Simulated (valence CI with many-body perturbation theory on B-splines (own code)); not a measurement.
Values are calculated unless marked as measured or tabulated.
# Sensitivity of CI+MBPT for Cm²⁵⁺

Method: valence CI with perturbative core correlation (CI+MBPT): three valence electrons over a frozen Dirac-Fock core [Xe] 4f14, a basis of 6 s, 6 p, 5 d, 5 f, 1 g functions for each j, with the one-electron correlation potential Σ1 (screened to all orders), the two-electron term Σ2, the three-electron term Σ3, Breit, model QED; selected single and double excitations, second order for the rest, scaled by the run's own slope (own B-spline code, finite nucleus).

No measured spectrum was set against this ion. As an estimate, terms of the open shell hold to 2 to 4 % of their energy, and close levels can change places. Only levels of the ground parity were solved; by the run's estimate the other parity begins above the list, which can be wrong where configurations are misplaced.

The reference run has the lowest level (5d3/2^3) J=3/2 and an ionisation energy of 690.498 eV. Its largest variational space holds 2346 state functions.

Levels are named by their leading jj configuration (3d3/2^4 stands for four electrons in 3d with j = 3/2), which in mixed levels can hold well under half, so a name can repeat and another be missing. Letters in brackets count levels of one name in rising energy.

Reference levels: (5d3/2^2 5d5/2) J=5/2 [a] 99314, (5d3/2^2 5d5/2) J=3/2 110517, (5d3/2^2 5d5/2) J=7/2 119409, (5d3/2^2 5d5/2) J=9/2 120618, (5d3/2^2 5d5/2) J=1/2 120744, (5d3/2^2 5d5/2) J=5/2 [b] 162861, (5d3/2 5d5/2^2) J=7/2 [a] 216856, (5d3/2 5d5/2^2) J=9/2 226179, (5d3/2 5d5/2^2) J=3/2 [a] 234107, (5d3/2 5d5/2^2) J=1/2 239576, (5d3/2 5d5/2^2) J=5/2 [a] 242328, (5d3/2 5d5/2^2) J=11/2 244986 cm⁻¹.

Rank these changes by the mean size of the shift of these levels, smallest first.
A. size limit of the variational space 10000 → 1500; averaging of valence orbitals over low configurations on → off
B. screening of Σ1 on → off
C. scale of Σ1 1 → 0

A (20 cm⁻¹), B (600 cm⁻¹), C (2000 cm⁻¹).

Cost: 4 timed runs behind this took 51 to 57 s of wall time each, on one thread of Arm Neoverse V2. The hosts were shared, so the times are rough.
